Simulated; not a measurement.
Ds, 110 electrons, occupied as [Rn] 5f14 6d9 7s1 (a chosen configuration; the ground configuration is not known). Calculated with a radial shooting solver on a logarithmic mesh with Libxc functionals: Dirac Kohn-Sham, OLYP, spin-unpolarised, spherical densities, point nucleus; open shells fill j = l - 1/2 first.

Unscreened Slater integrals over Kohn-Sham orbitals (hartree). Large and small components are both included. Empty in this configuration: 7p1/2.

| integral | value |
|---|---|
| F0(6d5/2,6d5/2) | 0.45093 |
| F2(6d5/2,6d5/2) | 0.23168 |
| F4(6d5/2,6d5/2) | 0.15230 |
| F0(6d5/2,6d3/2) | 0.47237 |
| F2(6d5/2,6d3/2) | 0.24306 |
| G2(6d5/2,6d3/2) | 0.24158 |
| G4(6d5/2,6d3/2) | 0.15949 |
| F0(6d5/2,7s1/2) | 0.38066 |
| G2(6d5/2,7s1/2) | 0.14744 |
| F0(6d5/2,6p3/2) | 0.53417 |
| F2(6d5/2,6p3/2) | 0.25309 |
| G1(6d5/2,6p3/2) | 0.28460 |
| G3(6d5/2,6p3/2) | 0.17746 |
| F0(6d5/2,7p1/2) | 0.28993 |
| G3(6d5/2,7p1/2) | 0.062229 |
| F0(6d3/2,6d3/2) | 0.49702 |
| F2(6d3/2,6d3/2) | 0.25871 |
| F0(6d3/2,7s1/2) | 0.39219 |
| G2(6d3/2,7s1/2) | 0.13250 |
| F0(6d3/2,6p3/2) | 0.57068 |
| F2(6d3/2,6p3/2) | 0.28406 |
| G1(6d3/2,6p3/2) | 0.33795 |
| G3(6d3/2,6p3/2) | 0.21056 |
| F0(6d3/2,7p1/2) | 0.29509 |
| G1(6d3/2,7p1/2) | 0.077140 |
| F0(7s1/2,7s1/2) | 0.34267 |
| F0(7s1/2,6p3/2) | 0.42030 |
| G1(7s1/2,6p3/2) | 0.059192 |
| F0(7s1/2,7p1/2) | 0.27338 |
| G1(7s1/2,7p1/2) | 0.16058 |
| F0(6p3/2,6p3/2) | 0.69340 |
| F2(6p3/2,6p3/2) | 0.37905 |
| F0(6p3/2,7p1/2) | 0.30655 |
| G2(6p3/2,7p1/2) | 0.017738 |
| F0(7p1/2,7p1/2) | 0.23343 |

The run behind this took 0.24 s (wall time) on one thread (processor not recorded).
